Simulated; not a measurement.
Reaction (formal loss of a carbene): `CO[SiH2][S][GeH3]` → `[CH2]` (triplet) + `O[SiH2][S][GeH3]`

Computed with an electronic-structure code on PBE0-D4/def2-TZVP structures; ΔE is electronic, products minus reactants. CBS: MP2 limit from def2 TZ/QZ plus the TZ coupled-cluster correction, frozen cores. This one scheme is used for every species. DFT in def2-TZVPP. Triplets are unrestricted, without spin–orbit coupling. For Ge outer-core shells are correlated without core-valence functions, which leaves a few kJ/mol of doubt a bond. Scalar relativity is left out up to krypton. One conformer a species, not always the lowest.

| level | ΔE (eV) | difference from CCSD(T)/CBS |
| --- | --- | --- |
| PBE-D4 | 4.02 | 0.09 |
| r2SCAN-D4 | 3.72 | -0.21 |
| PBE0-D4 | 3.92 | -0.01 |
| ωB97X-V | 4.10 | 0.17 |
| B2PLYP | 3.86 | -0.07 |
| PBE | 3.94 | 0.01 |
| PBE0 | 3.85 | -0.08 |
| HF/def2-QZVPP | 2.52 | -1.41 |
| MP2/def2-QZVPP | 3.97 | 0.04 |
| HF/CBS(def2) | 2.52 | -1.41 |
| CCSD(T)/CBS | 3.93 | 0 |

Largest T1 diagnostic among the species: 0.012.

In def2-TZVPP, CCSD(T) changes the Hartree–Fock value by +1.32 eV (the triples alone add +0.11 eV) and MP2 changes it by +1.41 eV. The D4 term adds +0.12 eV with B3LYP and +0.07 eV with PBE0; it sums over pairs of atoms, weighted by their polarisabilities, and B3LYP, whose exchange is more repulsive, gets the larger term.

B3LYP here is the variant with VWN-RPA as its local correlation; programs differ in this.

CCSD(T)/CBS has its own doubt, a few kJ/mol and more with outer-core shells, so smaller differences from it don't rank the levels.

Wall-clock times of runs on species here (3 to 13 atoms): PBE-D4/def2-TZVPP single point (3 runs), 0.5 to 3.3 s each on 2 to 4 threads, plus one NVIDIA H100 GPU for one of the runs; PBE0-D4/def2-TZVP relaxation (3 runs), 2.4 to 51 s each on 2 to 4 threads, plus one NVIDIA H100 GPU for one of the runs. They ran on AMD EPYC 7R13 or AMD EPYC 9R45. The hosts and some GPUs were shared, and the program was a development build.
